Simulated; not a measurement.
Values are calculated unless marked as measured or tabulated.
Species: N2+. Configuration: [He] 2s2 2p1 (the NIST ground configuration).

Level of theory: scalar-relativistic Kohn-Sham, BLYP, spin-unpolarised, spherical densities, finite nucleus; Fermi nuclear charge, rms radius 2.5582 fm (a radial shooting solver on a logarithmic mesh with Libxc functionals).

Energy parts (hartree):
| part | energy |
|---|---|
| total | -52.95839 |
| kinetic | 52.90082 |
| electron-nucleus | -118.43297 |
| Hartree | 18.35377 |
| exchange-correlation | -5.78001 |

Orbitals (lengths in bohr, moments of r in powers of bohr; <r^-3> diverges for s and p1/2):
1s: occ. 2; eigenvalue (hartree) -15.60356; <r^2> 0.07118; <r^4> 0.01330; <1/r> 6.647
2s: occ. 2; eigenvalue (hartree) -1.80283; <r^2> 1.629; <r^4> 4.765; <1/r> 1.239
2p: occ. 1; eigenvalue (hartree) -1.38023; <r^2> 1.605; <r^-3> 4.778; <r^4> 5.392; <1/r> 1.146

The highest occupied level is 2p at -37.558 eV. Summed over all electrons, <r^2> = 5.006 bohr^2, which gives a Langevin (diamagnetic) susceptibility term of -3.96 x 10^-6 cm^3/mol. The electron density at the nucleus is 215.3 e/bohr^3 (large components only). The density falls to 0.001 e/bohr^3 at r = 2.69 bohr.

Run time: the calculation behind this took 0.08 s of wall time on one thread (processor not recorded).
